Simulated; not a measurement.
Ionisation ladder of tin, from Sn XXIII to Sn XLIV. Each ion is in the ground configuration listed by NIST, and IE = E(next ion) - E(this ion). Calculated with a radial shooting solver on a logarithmic mesh with Libxc functionals: scalar-relativistic Kohn-Sham, PBEsol, spin-polarised, spherical densities, finite nucleus; open shells are filled with parallel spins first (spin-orbit coupling, left out, can overturn this in heavy ions); Fermi nuclear charge, rms radius 4.6519 fm.

Sn XXIII: configuration [Ar] 3d10; E (hartree) -5959.60252; IE, Delta-SCF (eV) 1130.9; -e(HOMO) (eV) 1096.4; HOMO 3d; <r> HOMO (bohr) 0.305; IE, NIST (eV) 1127; kind theory; error (eV) +3.9
Sn XXIV: configuration [Ar] 3d9; E (hartree) -5918.04431; IE, Delta-SCF (eV) 1201.4; -e(HOMO) (eV) 1166.2; HOMO 3d down; <r> HOMO (bohr) 0.301; IE, NIST (eV) 1195; kind theory; error (eV) +6.4
Sn XXV: configuration [Ar] 3d8; E (hartree) -5873.89452; IE, Delta-SCF (eV) 1273.2; -e(HOMO) (eV) 1237.4; HOMO 3d down; <r> HOMO (bohr) 0.297; IE, NIST (eV) 1269; kind theory; error (eV) +4.2
Sn XXVI: configuration [Ar] 3d7; E (hartree) -5827.10657; IE, Delta-SCF (eV) 1346.1; -e(HOMO) (eV) 1309.8; HOMO 3d down; <r> HOMO (bohr) 0.293; IE, NIST (eV) 1347; kind theory; error (eV) -0.9
Sn XXVII: configuration [Ar] 3d6; E (hartree) -5777.63776; IE, Delta-SCF (eV) 1420.1; -e(HOMO) (eV) 1383.3; HOMO 3d down; <r> HOMO (bohr) 0.289; IE, NIST (eV) 1421; kind theory; error (eV) -0.9
Sn XXVIII: configuration [Ar] 3d5; E (hartree) -5725.45070; IE, Delta-SCF (eV) 1517.2; -e(HOMO) (eV) 1478.7; HOMO 3d up; <r> HOMO (bohr) 0.284; IE, NIST (eV) 1508; kind theory; error (eV) +9.2
Sn XXIX: configuration [Ar] 3d4; E (hartree) -5669.69417; IE, Delta-SCF (eV) 1595.9; -e(HOMO) (eV) 1556.8; HOMO 3d up; <r> HOMO (bohr) 0.280; IE, NIST (eV) 1596; kind theory; error (eV) -0.1
Sn XXX: configuration [Ar] 3d3; E (hartree) -5611.04450; IE, Delta-SCF (eV) 1675.9; -e(HOMO) (eV) 1636.1; HOMO 3d up; <r> HOMO (bohr) 0.277; IE, NIST (eV) 1676; kind theory; error (eV) -0.1
Sn XXXI: configuration [Ar] 3d2; E (hartree) -5549.45793; IE, Delta-SCF (eV) 1756.9; -e(HOMO) (eV) 1716.6; HOMO 3d up; <r> HOMO (bohr) 0.274; IE, NIST (eV) 1763; kind theory; error (eV) -6.1
Sn XXXII: configuration [Ar] 3d1; E (hartree) -5484.89471; IE, Delta-SCF (eV) 1838.8; -e(HOMO) (eV) 1798.1; HOMO 3d up; <r> HOMO (bohr) 0.271; IE, NIST (eV) 1844; kind theory; error (eV) -5.2
Sn XXXIII: configuration [Ar]; E (hartree) -5417.32091; IE, Delta-SCF (eV) 2094.2; -e(HOMO) (eV) 2058.3; HOMO 3p; <r> HOMO (bohr) 0.301; IE, NIST (eV) 2074; kind semi-emp.; error (eV) +20.2
Sn XXXIV: configuration [Ne] 3s2 3p5; E (hartree) -5340.35868; IE, Delta-SCF (eV) 2167.4; -e(HOMO) (eV) 2131.6; HOMO 3p down; <r> HOMO (bohr) 0.299; IE, NIST (eV) 2142; kind semi-emp.; error (eV) +25.3
Sn XXXV: configuration [Ne] 3s2 3p4; E (hartree) -5260.70926; IE, Delta-SCF (eV) 2239.5; -e(HOMO) (eV) 2204.4; HOMO 3p down; <r> HOMO (bohr) 0.297; IE, NIST (eV) 2227; kind semi-emp.; error (eV) +12.5
Sn XXXVI: configuration [Ne] 3s2 3p3; E (hartree) -5178.40829; IE, Delta-SCF (eV) 2335.5; -e(HOMO) (eV) 2298.1; HOMO 3p up; <r> HOMO (bohr) 0.294; IE, NIST (eV) 2326; kind semi-emp.; error (eV) +9.5
Sn XXXVII: configuration [Ne] 3s2 3p2; E (hartree) -5092.58199; IE, Delta-SCF (eV) 2411.3; -e(HOMO) (eV) 2374.1; HOMO 3p up; <r> HOMO (bohr) 0.292; IE, NIST (eV) 2443; kind semi-emp.; error (eV) -31.7
Sn XXXVIII: configuration [Ne] 3s2 3p1; E (hartree) -5003.97008; IE, Delta-SCF (eV) 2486.0; -e(HOMO) (eV) 2449.5; HOMO 3p up; <r> HOMO (bohr) 0.290; IE, NIST (eV) 2499; kind semi-emp.; error (eV) -13.0
Sn XXXIX: configuration [Ne] 3s2; E (hartree) -4912.61193; IE, Delta-SCF (eV) 2686.6; -e(HOMO) (eV) 2654.1; HOMO 3s; <r> HOMO (bohr) 0.298; IE, NIST (eV) 2687; kind semi-emp.; error (eV) -0.4
Sn XL: configuration [Ne] 3s1; E (hartree) -4813.88068; IE, Delta-SCF (eV) 2767.9; -e(HOMO) (eV) 2735.1; HOMO 3s up; <r> HOMO (bohr) 0.296; IE, NIST (eV) 2762.5; kind semi-emp.; error (eV) +5.4
Sn XLI: configuration [Ne]; E (hartree) -4712.16396; IE, Delta-SCF (eV) 6493.1; -e(HOMO) (eV) 6391.2; HOMO 2p; <r> HOMO (bohr) 0.107; IE, NIST (eV) 6421; kind semi-emp.; error (eV) +72.1
Sn XLII: configuration [He] 2s2 2p5; E (hartree) -4473.54512; IE, Delta-SCF (eV) 6700.2; -e(HOMO) (eV) 6598.8; HOMO 2p down; <r> HOMO (bohr) 0.106; IE, NIST (eV) 6631; kind semi-emp.; error (eV) +69.2
Sn XLIII: configuration [He] 2s2 2p4; E (hartree) -4227.31757; IE, Delta-SCF (eV) 6903.9; -e(HOMO) (eV) 6804.7; HOMO 2p down; <r> HOMO (bohr) 0.105; IE, NIST (eV) 6859; kind semi-emp.; error (eV) +44.9
Sn XLIV: configuration [He] 2s2 2p3; E (hartree) -3973.60447; IE, Delta-SCF (eV) 7183.3; -e(HOMO) (eV) 7076.5; HOMO 2p up; <r> HOMO (bohr) 0.104; IE, NIST (eV) 7080; kind semi-emp.; error (eV) +103.3

Reference values: NIST Atomic Spectra Database (exp. = measured, semi-emp. = semi-empirical, theory = theoretical value adopted there). The ionisation energy per charge of the ion left behind rises most, in proportion, at Sn XLI ([Ne]), from 69.196 to 158.37 eV. Against the entries that are not theoretical the mean signed error is +0.5 % and the largest +1.5 %. Open shells are spherical and high-spin; term and fine-structure splittings are not resolved. Spin-orbit splitting is averaged out at the scalar-relativistic level.

Timing: 23 timed runs behind this needed 0.07 to 0.14 s of wall time each (median 0.1 s), on one thread (processor not recorded).
